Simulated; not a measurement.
C2H8O2Si can be A, `C[SiH2]C(O)O`, or B, `CO[SiH2]CO`.

Gas-phase electronic energies from the program, PBE0-D4/def2-TZVP geometries. CBS: MP2 limit from def2 TZ/QZ plus the TZ coupled-cluster correction, frozen cores. Functionals use def2-TZVPP. B3LYP here is the variant with VWN-RPA as its local correlation; programs differ in this. One conformer a species, not always the lowest.

**Question.** Which isomer does CCSD(T)/CBS put lower? Give the gap. (Best estimate.)

**Answer.** Computed: B, by 44.7 kJ/mol.

**Question.** Give E(B) − E(A) in kJ/mol with B2PLYP, ωB97M-V, PBE0-D4, r2SCAN-D4, MP2/def2-TZVPP, PBE-D4, B3LYP. (An estimate is asked.)

**Answer.** The calculation gave: B2PLYP -48.1, ωB97M-V -41.9, PBE0-D4 -36.7, r2SCAN-D4 -40.1, MP2/def2-TZVPP -45.1, PBE-D4 -32.6, B3LYP -47.9. None reverses the order clearly.

Largest T1 diagnostic: 0.011.

In def2-TZVPP, CCSD(T) changes the Hartree–Fock value by +18.1 kJ/mol (the triples alone add +2.8 kJ/mol) and MP2 changes it by +17.2 kJ/mol. From PBE to PBE0 (25 % exact exchange), in def2-TZVPP and without D4, E(B) − E(A) moves by −4.1 kJ/mol.

Wall times of runs on species here (13 atoms): PBE-D4/def2-TZVPP single point (2 runs), 1.9 to 2.4 s each; CCSD(T)/def2-TZVPP single point (2 runs), 2 to 3.2 min each. They ran on 4 threads of Arm Neoverse V2 or Intel Xeon Platinum 8488C. The hosts were shared, and the program was a development build.
